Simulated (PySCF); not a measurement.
## Vertical excitation energies

Compound: C5H8F3NO.
SMILES: `CCC(=O)NCC(F)(F)F`

Level of theory: TDDFT CAM-B3LYP/def2-SVPD, vertical, gas phase, core orbitals frozen in the response (PySCF 2.14.0, density-fitted response routines). Geometry: PBE0-D3(BJ)/def2-SVP, one conformer, isolated molecule. Torsions of this conformer, `[CH3:1][CH2:2][C:3](=[O:4])[NH:5][CH2:6][C:7]([F:8])([F:9])[F:10]`: C1–C2–C3–O4 15°, C2–C3–N5–C6 176°, C3–N5–C6–C7 -108°, N5–C6–C7–F8 -178°.

| state | E (eV) | E (hartree) | f | main configurations (H = HOMO, L = LUMO) |
| --- | --- | --- | --- | --- |
| S1 | 5.81 | 0.2135 | 0.0008 | H→L+1 (70%), H-1→L+1 (9%), H→L+3 (8%) |
| S2 | 7.22 | 0.2652 | 0.0013 | H-1→L (52%), H→L (35%) |
| S3 | 7.41 | 0.2724 | 0.092 | H-1→L+1 (48%), H-1→L (16%), H→L (12%) |
| S4 | 7.49 | 0.2753 | 0.108 | H→L (41%), H-1→L+1 (21%), H-1→L (18%) |
| S5 | 8.16 | 0.2998 | 0.0023 | H→L+3 (41%), H→L+2 (30%) |
| S6 | 8.29 | 0.3045 | 0.027 | H-1→L+3 (36%), H-1→L+2 (33%), H→L+3 (11%) |
| S7 | 8.50 | 0.3123 | 0.0046 | H-1→L+3 (23%), H→L+2 (22%), H→L+3 (13%) |
| S8 | 8.63 | 0.3170 | 0.017 | H-1→L+2 (30%), H→L+2 (21%), H→L+3 (11%) |
| S9 | 8.84 | 0.3248 | 0.0092 | H→L+4 (49%), H→L+8 (13%), H→L+2 (10%) |
| S10 | 9.02 | 0.3314 | 0.015 | H-1→L+4 (71%) |

Triplets (Tamm–Dancoff): T1 5.32 eV, H→L+1 (72%), H→L+3 (9%); T2 5.66 eV, H-1→L+1 (68%); T3 7.03 eV, H-1→L (55%), H→L (27%); T4 7.35 eV, H→L (58%), H-1→L (24%).

The lowest singlet lies at 5.81 eV (213 nm, ultraviolet) and is very weak; its leading configuration is HOMO→LUMO+1 (70%). The most intense listed level is S4 at 7.49 eV (165 nm, f = 0.108), 1.68 eV above S1. Löwdin shares by element: HOMO oxygen 60%, carbon 18% or more, nitrogen 12%; LUMO hydrogen 24% or more, carbon 21% or more (atoms not listed hold the other 54%). The listed states span 3.21 eV, and the widest gap between neighbours is 1.41 eV (S1 to S2). Weighted by f, the mean energy of these states is 7.76 eV. Orbital energies (eV): HOMO-3 -11.95, HOMO-2 -11.38, HOMO-1 -9.49, HOMO -9.29, LUMO 0.92, LUMO+1 1.27, LUMO+2 1.67. All these states lie below the vertical ionisation energy of 10.06 eV (ΔSCF). Singlets were solved by full linear response, triplets in the Tamm–Dancoff approximation.

Cost: the TDDFT CAM-B3LYP/def2-SVPD run behind this (18 atoms in its input) took 6.5 min (wall time) on one thread (processor not recorded).
